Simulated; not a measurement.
cis-RuBr2(CO)4 (RuC4Br2O4). Charge 0, multiplicity 3. Geometry PBE-D4/def2-SVP; atoms count from 1.

```xyz
11

Ru   -0.070    0.252    0.158
Br    0.093    2.503   -1.379
C    -0.113   -1.633    1.094
O     0.085   -2.746    0.811
Br   -0.777    1.287    2.373
C     0.464   -0.580   -1.496
O     0.782   -1.115   -2.466
C     1.776    0.632    0.701
O     2.834    0.917    1.046
C    -1.977    0.219   -0.303
O    -3.099    0.264   -0.541
```

In the def2 sets Ru takes a core potential; there is no spin–orbit coupling. The name describes the singlet; other states may take another shape. At PBE0-D4/def2-TZVP a singlet of charge 0 lies 2.73 eV below the triplet, each at its own geometry.

**Question.** Estimate the Mulliken populations from the PBE0/def2-TZVP orbitals of the program.

**Answer.** 
| atom | charge (e) | spin (α − β) | d electrons |
| --- | --- | --- | --- |
| Ru1 | 0.19 | 0.91 | 6.64 |
| Br2 | -0.22 | 0.49 | – |
| C3 | 0.06 | 0.28 | – |
| O4 | -0.09 | 0.09 | – |
| Br5 | -0.21 | 0.30 | – |
| C6 | 0.10 | -0.02 | – |
| O7 | -0.05 | -0.01 | – |
| C8 | 0.15 | -0.01 | – |
| O9 | -0.04 | -0.01 | – |
| C10 | 0.15 | -0.01 | – |
| O11 | -0.04 | -0.01 | – |
Mulliken values depend strongly on the basis.

**Question.** Where does the spin sit?

**Answer.** Summed by element: Ru 0.91, Br 0.79, C 0.24, O 0.06, of 2 unpaired in all. Largest on single atoms: Ru1 0.91, Br2 0.49, Br5 0.30.

**Question.** And the Mayer bond orders between heavy atoms (over 0.3)?

**Answer.** Ru1–Br2 0.82 (2.73 Å); Ru1–C3 0.79 (2.10 Å); Ru1–Br5 1.01 (2.55 Å); Ru1–C6 0.94 (1.93 Å); Ru1–C8 0.86 (1.96 Å); Ru1–C10 0.86 (1.96 Å); C3–O4 2.25 (1.17 Å); C6–O7 2.33 (1.15 Å); C8–O9 2.37 (1.15 Å); C10–O11 2.37 (1.15 Å).
